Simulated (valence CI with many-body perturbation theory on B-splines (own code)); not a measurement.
## Fl⁷⁴⁺ in three bases

Computed by relativistic CI+MBPT: four valence electrons over a frozen Dirac-Fock core [Kr], radial functions for each j: 7 s, 7 p, 8 d, 6 f, 4 g, 1 h, with the one-electron correlation potential Σ1 (screened to all orders), the two-electron term Σ2, the three-electron term Σ3, Breit, model QED; selected single and double excitations, second order for the rest, scaled by the run's own slope (own B-spline code, finite nucleus).

The last digits are not significant, and no measured levels were compared; by estimate large intervals hold to a few tenths of a per cent, small ones and those within an open d or f shell to about a per cent. The list stops below the first excitations out of the core. Only levels of the ground parity were solved; by the run's estimate the other parity begins above the list, which can be wrong where configurations are misplaced. The start configuration was taken from a lighter ion of the sequence.

The reference run has the lowest level (4d3/2^4) J=0 and an ionisation energy of 5884.38 eV. Its largest variational space holds 13757 state functions.

Levels are named by their leading jj configuration (3d3/2^4 stands for four electrons in 3d with j = 3/2), which in mixed levels can hold well under half, so a name can repeat and another be missing.

Changed runs:
A. basis 6 s, 6 p, 5 d, 5 f, 1 g
B. basis 5 s, 5 p, 4 d, 4 f

Excitation energies of the reference run in cm⁻¹, and shifts in cm⁻¹:

```
                 Level  Reference      A      B
   (4d3/2^3 4d5/2) J=1    1343050   -272   -576
   (4d3/2^3 4d5/2) J=4    1414610    -20   +247
   (4d3/2^3 4d5/2) J=2    1439530    -70   +520
   (4d3/2^3 4d5/2) J=3    1455140    -52   +562
Ionisation energy (eV)    5884.38  -0.07  -0.16
```

Time and hardware: 3 timed runs behind this took 30 to 41 s of wall time each, on one thread of Arm Neoverse V1. The hosts were shared with other jobs, which can slow a run.
